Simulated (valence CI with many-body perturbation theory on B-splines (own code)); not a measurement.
# Ts XLVI: calculated level list

Level of theory: valence CI with perturbative core correlation (CI+MBPT): four valence electrons over a frozen Dirac-Fock core [Xe] 4f14, a basis of 9 s, 9 p, 10 d, 8 f, 5 g, 3 h, 1 i functions for each j, with the one-electron correlation potential Σ1 (screened to all orders), the two-electron term Σ2, the three-electron term Σ3, Breit, model QED; selected single and double excitations, second order for the rest (own B-spline code, finite nucleus).

No measured spectrum was set against this ion. As an estimate, large intervals hold to a few tenths of a per cent, small ones and those within an open d or f shell to about a per cent. The list stops below the first excitations out of the core. Only levels of the ground parity were solved; by the run's estimate the other parity begins above the list, which can be wrong where configurations are misplaced. The start configuration was taken from a lighter ion of the sequence.

Levels 1 to 19 of 19, with energies above the lowest level, (5d3/2^4) J=0. "Leading %" is the weight of the configuration and term that name the level; weights of strongly mixed levels are sums over their largest components and can fall short. In the jj column 3d3/2^4 stands for four electrons in 3d with j = 3/2.

```csv
No.,Configuration,Term,J,E (eV),Leading %,g,Leading jj,Second component
1,5d4,3P,0,0.00,62,,5d3/2^4 (100 %),22 % 5d4 5D
2,5d4,5D,1,49.27,53,1.496,5d3/2^3 5d5/2 (100 %),47 % 5d4 3P
3,5d4,3F,4,53.86,27,1.053,5d3/2^3 5d5/2 (100 %),27 % 5d4 1G
4,5d4,5D,2,54.97,23,1.172,5d3/2^3 5d5/2 (99 %),21 % 5d4 1D
5,5d4,3F,3,55.97,32,1.092,5d3/2^3 5d5/2 (99 %),20 % 5d4 3G
6,5d4,5D,2,101.43,61,1.355,5d3/2^2 5d5/2^2 (99 %),15 % 5d4 3P
7,5d4,5D,0,101.73,68,,5d3/2^2 5d5/2^2 (99 %),25 % 5d4 1S
8,5d4,3H,4,103.09,41,1.135,5d3/2^2 5d5/2^2 (100 %),31 % 5d4 5D
9,5d4,5D,3,103.49,47,1.200,5d3/2^2 5d5/2^2 (99 %),26 % 5d4 3G
10,5d4,3H,5,105.05,65,1.086,5d3/2^2 5d5/2^2 (100 %),35 % 5d4 3G
11,5d4,1I,6,106.44,57,1.067,5d3/2^2 5d5/2^2 (100 %),43 % 5d4 3H
12,5d4,3D,1,106.65,47,1.025,5d3/2^2 5d5/2^2 (99 %),37 % 5d4 3P
13,5d4,3F,3,107.50,45,1.040,5d3/2^2 5d5/2^2 (99 %),25 % 5d4 3G
14,5d4,3G,4,108.24,50,1.036,5d3/2^2 5d5/2^2 (99 %),42 % 5d4 1G
15,5d4,3F,2,108.57,35,1.066,5d3/2^2 5d5/2^2 (99 %),29 % 5d4 3P
16,5d4,3F,2,112.91,55,0.959,5d3/2^2 5d5/2^2 (99 %),27 % 5d4 3P
17,5d4,3F,4,114.60,64,1.171,5d3/2^2 5d5/2^2 (99 %),32 % 5d4 1G
18,5d4,1D,2,119.17,54,1.077,5d3/2^2 5d5/2^2 (99 %),21 % 5d4 3P
19,5d4,1S,0,125.24,60,,5d3/2^2 5d5/2^2 (98 %),39 % 5d4 3P
```

The ionisation energy to 5d3 2D_3/2 of the next ion comes out as 1816.1 eV. All 19 levels together are meant to be complete up to 145.94 eV.

Run time: the calculation behind this needed 2.2 min of wall time on one thread of Arm Neoverse V1. The host was shared, so the time is rough.
